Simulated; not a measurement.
Te₂Ru₃C₉O₉⁺, that is Ru3(CO)9Te2 with one electron fewer. Charge 1, multiplicity 2. Geometry PBE-D4/def2-SVP, that of the neutral singlet; atoms count from 1.

```
atom   x (Å)   y (Å)   z (Å)
 Ru1  -0.825  -0.420   0.936
  C2  -2.673  -0.131   0.653
  O3  -3.816   0.061   0.576
  C4  -0.626   0.334   2.661
  O5  -0.605   0.788   3.730
  C6  -1.036  -2.187   1.559
  O7  -1.192  -3.263   1.965
 Ru8   1.902   0.579   0.856
  C9   3.331   1.130  -0.221
 O10   4.220   1.459  -0.891
 C11   2.060   1.978   2.139
 O12   2.182   2.835   2.909
 C13   2.835  -0.685   1.936
 O14   3.397  -1.453   2.597
Ru15  -0.934  -0.113  -1.949
 C16  -1.666  -1.782  -2.504
 O17  -2.116  -2.797  -2.834
 C18   0.003   0.315  -3.513
 O19   0.589   0.565  -4.483
 C20  -2.513   0.862  -2.380
 O21  -3.464   1.457  -2.670
Te22   1.079  -1.453  -0.733
Te23  -0.132   1.921  -0.340
```

In the def2 sets Ru, Te take a core potential; there is no spin–orbit coupling. Single mean-field runs in def2-TZVP are fitted with def2-universal-jkfit.

**Question.** Estimate the Mulliken populations from the PBE0/def2-TZVP orbitals of the program.

**Answer.** 
```json
{"atom": "Ru1", "charge (e)": "0.12", "spin (α − β)": "0.39", "d electrons": "6.78"}
{"atom": "C2", "charge (e)": "0.06", "spin (α − β)": "0.01", "d electrons": "–"}
{"atom": "O3", "charge (e)": "-0.05", "spin (α − β)": "0.03", "d electrons": "–"}
{"atom": "C4", "charge (e)": "0.06", "spin (α − β)": "0.01", "d electrons": "–"}
{"atom": "O5", "charge (e)": "-0.05", "spin (α − β)": "0.03", "d electrons": "–"}
{"atom": "C6", "charge (e)": "0.04", "spin (α − β)": "-0.01", "d electrons": "–"}
{"atom": "O7", "charge (e)": "-0.05", "spin (α − β)": "0.02", "d electrons": "–"}
{"atom": "Ru8", "charge (e)": "0.18", "spin (α − β)": "0.28", "d electrons": "6.77"}
{"atom": "C9", "charge (e)": "0.07", "spin (α − β)": "0.02", "d electrons": "–"}
{"atom": "O10", "charge (e)": "-0.05", "spin (α − β)": "0.00", "d electrons": "–"}
{"atom": "C11", "charge (e)": "0.06", "spin (α − β)": "0.01", "d electrons": "–"}
{"atom": "O12", "charge (e)": "-0.04", "spin (α − β)": "0.01", "d electrons": "–"}
{"atom": "C13", "charge (e)": "0.07", "spin (α − β)": "0.00", "d electrons": "–"}
{"atom": "O14", "charge (e)": "-0.04", "spin (α − β)": "0.01", "d electrons": "–"}
{"atom": "Ru15", "charge (e)": "0.17", "spin (α − β)": "0.28", "d electrons": "6.77"}
{"atom": "C16", "charge (e)": "0.07", "spin (α − β)": "0.00", "d electrons": "–"}
{"atom": "O17", "charge (e)": "-0.04", "spin (α − β)": "0.01", "d electrons": "–"}
{"atom": "C18", "charge (e)": "0.07", "spin (α − β)": "0.02", "d electrons": "–"}
{"atom": "O19", "charge (e)": "-0.05", "spin (α − β)": "0.00", "d electrons": "–"}
{"atom": "C20", "charge (e)": "0.06", "spin (α − β)": "0.01", "d electrons": "–"}
{"atom": "O21", "charge (e)": "-0.04", "spin (α − β)": "0.01", "d electrons": "–"}
{"atom": "Te22", "charge (e)": "0.18", "spin (α − β)": "-0.08", "d electrons": "–"}
{"atom": "Te23", "charge (e)": "0.18", "spin (α − β)": "-0.07", "d electrons": "–"}
```
Mulliken values depend strongly on the basis.

**Question.** Where does the spin sit?

**Answer.** Summed by element: Ru 0.95, C 0.07, O 0.13, Te -0.15, of 1 unpaired in all. Largest on single atoms: Ru1 0.39, Ru15 0.28, Ru8 0.28.

**Question.** And the Mayer bond orders between heavy atoms (over 0.3)?

**Answer.** Ru1–C2 1.06 (1.89 Å); Ru1–C4 1.06 (1.89 Å); Ru1–C6 1.00 (1.89 Å); Ru1–Ru8 0.30 (2.91 Å); Ru1–Ru15 0.30 (2.90 Å); Ru1–Te22 0.70 (2.73 Å); Ru1–Te23 0.76 (2.75 Å); Ru8–C9 1.12 (1.87 Å); Ru8–C11 0.98 (1.91 Å); Ru8–C13 0.99 (1.91 Å); Ru8–Te22 0.82 (2.71 Å); Ru8–Te23 0.80 (2.71 Å); Ru15–C16 0.99 (1.91 Å); Ru15–C18 1.12 (1.87 Å); Ru15–C20 0.98 (1.90 Å); Ru15–Te22 0.82 (2.71 Å); Ru15–Te23 0.80 (2.71 Å); C2–O3 2.29 (1.16 Å); C4–O5 2.29 (1.16 Å); C6–O7 2.30 (1.16 Å); C9–O10 2.30 (1.16 Å); C11–O12 2.33 (1.16 Å); C13–O14 2.32 (1.16 Å); C16–O17 2.32 (1.16 Å); C18–O19 2.30 (1.16 Å); C20–O21 2.33 (1.16 Å).
